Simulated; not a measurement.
Problem. Ds, configuration [Rn] 5f14 6d9 7s1 (a chosen configuration; the ground configuration is not known). Calculated with a radial shooting solver on a logarithmic mesh with Libxc functionals: Dirac Kohn-Sham, PBE, spin-unpolarised, spherical densities, finite nucleus; open shells fill j = l - 1/2 first; Fermi nuclear charge, rms radius 6.05 fm (estimated from 0.836 A^(1/3) + 0.57 fm). Some entries of the table are withheld. Estimate them.

orbital,occ.,eigenvalue (eV),<r^2> (bohr^2)
1s1/2,2,-182191.0,0.0001504
2s1/2,2,-36678.80,(1)
2p1/2,2,-35721.31,0.001388
2p3/2,4,-25936.93,0.002537
3s1/2,2,-9767.789,0.01411
3p1/2,2,-9297.675,0.01234
3p3/2,4,-6942.687,0.01831
3d3/2,4,(2),0.01342
3d5/2,6,(3),0.01495
4s1/2,2,-2752.785,0.06356
4p1/2,2,(4),0.06174
4p3/2,4,(5),0.08598
4d3/2,4,-1499.223,0.08191
4d5/2,6,-1389.574,0.08887
4f5/2,6,-918.4241,0.07670
4f7/2,8,-886.4244,0.07977
5s1/2,2,-693.9827,0.2481
5p1/2,2,(6),0.2582
5p3/2,4,(7),0.3571
5d3/2,4,-257.1617,0.4076
5d5/2,6,-230.3537,0.4437
6s1/2,2,-116.8651,1.068
6p1/2,2,-81.6396,1.240
5f5/2,6,-57.7337,0.6487
5f7/2,8,-52.3783,0.6824
6p3/2,4,-45.1879,1.897
7s1/2,1,-7.9831,8.066
6d3/2,4,-7.2085,4.006
6d5/2,5,-4.8124,4.972
7p1/2,0,-2.2937,15.96

Solution. 
(1) 2s1/2 <r^2> (bohr^2): 0.002141
(2) 3d3/2 eigenvalue (eV): -6200.923
(3) 3d5/2 eigenvalue (eV): -5789.077
(4) 4p1/2 eigenvalue (eV): -2523.446
(5) 4p3/2 eigenvalue (eV): -1857.796
(6) 5p1/2 eigenvalue (eV): -592.5775
(7) 5p3/2 eigenvalue (eV): -405.2723

Cost: the run behind this took 0.3 s on one thread of Arm Neoverse N1. The host was shared with other jobs, which can slow a run.
